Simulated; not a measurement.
A set of 12 reactions (group exchange), with CCSD(T)/CBS values in kJ/mol:

```
                                                                    reaction     ΔE
       `C[C](=O)[AlH][GaH2]` + `C[SiH3]` → `[SiH3][CH2][AlH][GaH2]` + `CC=O`   -5.3
    `[AlH2][C]#C[O][SbH2]` + `O[SiH2]O` → `O[SiH](O)[AlH2]` + `C#C[O][SbH2]`  108.7
`C[C](C)(F)[AlH2]` + `CC(C)OC(C)(C)C` → `CCC(C)OC(C)(C)C` + `C[CH](F)[AlH2]`   12.9
                               `O[SiH](S)CF` + `C=O` → `O=C[SiH](O)CF` + H₂S   80.7
              `B[O][SnH2][BH]O` + `O[SiH3]` → `B[SiH2]O` + `O[BH][SnH2][OH]`  189.3
                                           `CCCCCCS` + CH₄ → `CCCCCS` + `CC`    8.2
                 `[NH2][GeH2][CH]=[Se]` + CH₄ → `[CH3][GeH2][CH]=[Se]` + NH₃   16.6
             `[SiH3]P[NH][GaH2]` + `C=CN=C` → `C=NP[SiH3]` + `C=C[NH][GaH2]`    9.9
                               `CNB(O)F` + `CC(=O)O` → `OB(O)F` + `CNC(C)=O`  -43.1
                   `[CH3][Sc]([NH2])[F]` + CH₄ → `[CH3][Sc]([CH3])[F]` + NH₃  129.6
                             `O[SiH](S)CF` + `ClCI` → `O[SiH](S)CCl` + `FCI`  -22.8
                    `[F][GaH][B](S)Cl` + `C#CC` → `CC#CB(S)Cl` + `[F][GaH2]`  -45.0
```

Calculated with an electronic-structure code (gas phase, PBE0-D4/def2-TZVP geometries, no zero-point term in ΔE). CBS: MP2 limit from def2 TZ/QZ plus the TZ coupled-cluster correction, frozen cores. This one scheme is used for every species. DFT in def2-TZVPP. B3LYP here is the variant with VWN-RPA as its local correlation; programs differ in this. Elements past krypton have def2 core potentials. For Ga, Ge, I, Sb, Sc, Se, Sn outer-core shells are correlated without core-valence functions, which leaves a few kJ/mol of doubt a bond. Scalar relativity is left out up to krypton. Each species was taken in one conformer, which may not be the lowest. Close contacts that the SMILES don't draw, and that count in the energies: Ga···O 2.19 Å in `C[C](=O)[AlH][GaH2]`.

(1) Give the mean, mean absolute and largest difference (level minus CCSD(T)/CBS, kJ/mol) for: PBE-D4, r2SCAN-D4, PBE0-D4, B3LYP-D4, ωB97X-V, ωB97M-V, PBE, B3LYP, MP2/def2-TZVPP, SCS-MP2/def2-TZVPP, CCSD/def2-TZVPP, CCSD(T)/def2-TZVPP, HF/def2-QZVPP, MP2/def2-QZVPP. (Best estimate.)

The largest T1 diagnostic in the set is 0.016, for `C[C](=O)[AlH][GaH2]` (customary mark 0.02).

CCSD(T)/CBS is a level of theory with its own doubt, and the functionals carry their triple-zeta basis error, so these figures describe this set and don't rank the functionals.

Answers

(1) The calculation gave: 
```csv
level,mean,mean absolute,largest
PBE-D4,-3.1,4.2,-16.8
r2SCAN-D4,-1.0,4.2,-11.9
PBE0-D4,-3.0,3.6,-11.3
B3LYP-D4,-0.2,3.6,-8.8
ωB97X-V,-0.7,2.9,-6.0
ωB97M-V,0.2,2.5,-6.2
PBE,-3.1,4.7,-16.1
B3LYP,-0.2,4.7,-11.2
MP2/def2-TZVPP,1.4,5.0,13.6
SCS-MP2/def2-TZVPP,1.6,4.3,12.2
CCSD/def2-TZVPP,-0.1,2.0,-5.5
CCSD(T)/def2-TZVPP,0.5,2.2,-4.8
HF/def2-QZVPP,0.7,6.0,-22.3
MP2/def2-QZVPP,1.1,4.3,11.9
```

Wall times of runs on species here (3 to 27 atoms): PBE-D4/def2-TZVPP single point (44 runs), 0.2 to 17 s each on 2 to 4 threads, plus one NVIDIA H100 GPU for 4 of the runs; B3LYP-D4/def2-TZVPP single point (44 runs), 0.25 s to 2.3 min each on 2 to 4 threads, plus one NVIDIA H100 GPU for 4 of the runs; B97M-V/def2-TZVPP single point (40 runs), 0.55 to 35 s each on 2 to 4 threads, plus one NVIDIA H100 GPU for 4 of the runs; CCSD(T)/def2-QZVPP single point (6 runs), 4.8 s to 4.8 min each on 2 threads, plus one NVIDIA H100 GPU for one of the runs; PBE0-D4/def2-TZVP relaxation (44 runs), 0.6 s to 2.6 min each on 2 to 4 threads, plus one NVIDIA H100 GPU for 4 of the runs; PBE0-D4/def2-TZVP vibrational analysis (36 runs), 1.7 s to 5.7 min each on 2 to 4 threads. They ran on various AMD EPYC, Arm Neoverse and Intel Xeon processors (where recorded). Some hosts and some GPUs were shared, and the program was a development build.
